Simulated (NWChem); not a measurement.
Molecule: Al2F6; SMILES of its parts [F][Al]([F])[F].[F][Al]([F])[F]

```xyz
8

Al     0.0000     1.3885     0.0000
Al     0.0000    -1.3885     0.0000
F      0.0000     0.0000     1.1699
F      1.4556     2.1511     0.0000
F     -1.4556     2.1511     0.0000
F      0.0000     0.0000    -1.1699
F      1.4556    -2.1511     0.0000
F     -1.4556    -2.1511     0.0000
```
Atoms are numbered in this order, from 1.

All runs: NWChem. Pople sets run with spherical d functions. Structure relaxed at the PBE0/def2-SVP level.

Q: Taking PBE0/6-311++G** as the yardstick, which of these has the fewest basis functions while keeping “highest occupied level (eV)” within 0.2 eV of it: PBE0/3-21G; PBE0/6-31G*; PBE0/STO-3G; PBE0/6-31+G*; PBE0/6-311G**?

A: PBE0/6-31+G* (a larger set in the list lies outside the tolerance).
```
level            basis functions  highest occupied level (eV)
---------------  ---------------  ---------------------------
PBE0/STO-3G                   48                        -4.48
PBE0/3-21G                    80                       -10.95
PBE0/6-31G*                  120                       -11.53
PBE0/6-31+G*                 152                       -12.08
PBE0/6-311G**                160                       -11.87
PBE0/6-311++G**              192                       -12.16
```

The yardstick is one finite set, not the basis-set limit.
